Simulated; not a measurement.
Someone meant to run the program with CAM-B3LYP/6-31G** on beryllium hydride (HBe), doublet, at a GFN2-xTB geometry (such geometries of metal compounds can be far from the true shape).

The input:
Input:
```yaml
crystal:
  periodic: [false, false, false]
  atoms:
    - {symbol: Be, position_ang: [-0.00000000, -0.00000000, -0.26247756]}
    - {symbol: H, position_ang: [0.00000000, 0.00000000, 1.04991026]}
basis:
  gaussian:
    orbitals: 6-31G__.json
hamiltonian:
  xc: cam_b3lyp
magnetization: {spin_polarized: true, initial_magnetization: 3}
```
The basis file holds 6-31G** in the JSON format of the Basis Set Exchange.

The log (banner, timings and long lists left out):

```
Functional definition: CAM-B3LYP
187 factors; their error is unknown
66 factors; integrals over basis functions are off by at most 2.8e-5 eV
mean field evaluation 1: about -408.0909 eV, gradient 4.2e0 eV
mean field evaluation 2: about -408.2713 eV, gradient 6.7e-1 eV
mean field evaluation 4: about -408.2796 eV, gradient 1.1e-1 eV
mean field evaluation 8: about -408.2686 eV, gradient 6.5e-4 eV
mean field evaluation 16: about -408.2683 eV, gradient 1.7e-1 eV
mean field -408.26859873 eV, -15.0035942688 hartree, gradient 1.1e-5 eV, S^2 3.750004; 1 other end points of the search recorded, 0 dependent functions left out
reference -408.26869322 eV, -15.0035977415 hartree; 4, 1 occupied and 16, 19 virtual orbitals, 187 factors
Total energy: -408.26869322 eV, -15.0035977415 hartree
```

What went wrong, and how is it mended?

3 unpaired electrons were typed, another state of the same parity. The run ends without an error, but with the wrong result: -15.00360 Eh against -15.23465 Eh for the correct input (145.0 kcal/mol). Signs: <S^2> 3.75 in place of 0.75. Mend: 1.
```diff
   xc: cam_b3lyp
-magnetization: {spin_polarized: true, initial_magnetization: 3}
+magnetization: {spin_polarized: true, initial_magnetization: 1}
```
